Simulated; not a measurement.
The numbers below are computed, except where a source is named.
Ac I, configuration [Rn] 6d1 7s2.

Code: a radial shooting solver on a logarithmic mesh with Libxc functionals. Model: Dirac Kohn-Sham, PBEsol, spin-unpolarised, spherical densities, point nucleus; open shells fill j = l - 1/2 first.

Energy parts (hartree):
total: -25779.6016
kinetic: 31092.0358
electron-nucleus: -66115.2838
Hartree: 9687.6621
exchange-correlation: -444.0156

Orbitals (lengths in bohr, moments of r in powers of bohr):
| orbital | occ. | eigenvalue (hartree) | <r> |
|---|---|---|---|
| 1s1/2 | 2 | -3926.889 | 0.01432 |
| 2s1/2 | 2 | -724.1405 | 0.05942 |
| 2p1/2 | 2 | -697.4036 | 0.04833 |
| 2p3/2 | 4 | -577.9780 | 0.05815 |
| 3s1/2 | 2 | -180.5181 | 0.1546 |
| 3p1/2 | 2 | -168.4067 | 0.1455 |
| 3p3/2 | 4 | -141.1380 | 0.1633 |
| 3d3/2 | 4 | -121.7697 | 0.1411 |
| 3d5/2 | 6 | -116.1456 | 0.1463 |
| 4s1/2 | 2 | -44.82172 | 0.3375 |
| 4p1/2 | 2 | -39.43063 | 0.3366 |
| 4p3/2 | 4 | -32.44181 | 0.3725 |
| 4d3/2 | 4 | -23.79971 | 0.3711 |
| 4d5/2 | 6 | -22.50473 | 0.3820 |
| 4f5/2 | 6 | -11.17626 | 0.3761 |
| 4f7/2 | 8 | -10.85010 | 0.3817 |
| 5s1/2 | 2 | -9.60479 | 0.7146 |
| 5p1/2 | 2 | -7.57662 | 0.7478 |
| 5p3/2 | 4 | -6.00534 | 0.8282 |
| 5d3/2 | 4 | -3.05666 | 0.9452 |
| 5d5/2 | 6 | -2.82951 | 0.9749 |
| 6s1/2 | 2 | -1.47971 | 1.603 |
| 6p1/2 | 2 | -0.91834 | 1.809 |
| 6p3/2 | 4 | -0.67118 | 2.051 |
| 7s1/2 | 2 | -0.14428 | 4.335 |
| 6d3/2 | 1 | -0.08914 | 3.456 |
| 6d5/2 | 0 | -0.07539 | 3.664 |

The highest occupied level is 6d3/2 at -2.426 eV. The density falls to 0.001 e/bohr^3 at r = 5.53 bohr. For comparison, the ionisation energy in NIST's Atomic Spectra Database is 5.380 eV (measured). In exact Kohn-Sham theory the highest level is minus the ionisation energy, but local and semilocal functionals leave it too shallow, through self-interaction and a potential that decays too fast; potentials with the right tail come closer. Summed over all electrons, <r^2> = 110.4 bohr^2, which gives a Langevin (diamagnetic) susceptibility term of -87.4 x 10^-6 cm^3/mol.

Beside tabulated values, note that spin-unpolarised runs miss the spin-polarisation part of the exchange energy of open shells.

Time and hardware: the run behind this needed 0.23 s on one thread (processor not recorded).
